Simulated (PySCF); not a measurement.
C$_{2}$H$_{3}$O, doublet, geometry from GFN2-xTB.

Input for PySCF:
```python
from pyscf import gto, scf, dft

mol = gto.Mole()
mol.atom = '''
    C    -0.982806   -0.640317    0.009182
    C     0.008928    0.456806    0.003562
    H    -0.514694   -1.629554   -0.005653
    H    -1.602347   -0.538696    0.898221
    H    -1.628027   -0.524487   -0.859623
    O     1.198543    0.474226   -0.013676
'''
mol.basis = 'cc-pvdz'
mol.charge = 0
mol.spin = 1
mol.verbose = 4
mol.symmetry = True
mol.build()

mf = dft.UKS(mol)
mf.xc = 'pbe'
mf.kernel()
mf.analyze()
```

Problem. Give the total energy at the level PySCF with PBE/cc-pVDZ.

Solution. -153.0048 Eh

Problem. What is the computed nuclear repulsion energy (PBE/cc-pVDZ)?

Solution. 63.0125 Eh

Problem. What <S^2> does PBE/cc-pVDZ give?

Solution. 0.752

Problem. What is the computed number of basis functions (PBE/cc-pVDZ)?

Solution. 57

Problem. Estimate the HOMO energy that PBE/cc-pVDZ returns for this input.

Solution. -3.73 eV

These values belong to the state on which the SCF converged, which isn't shown to be the lowest.
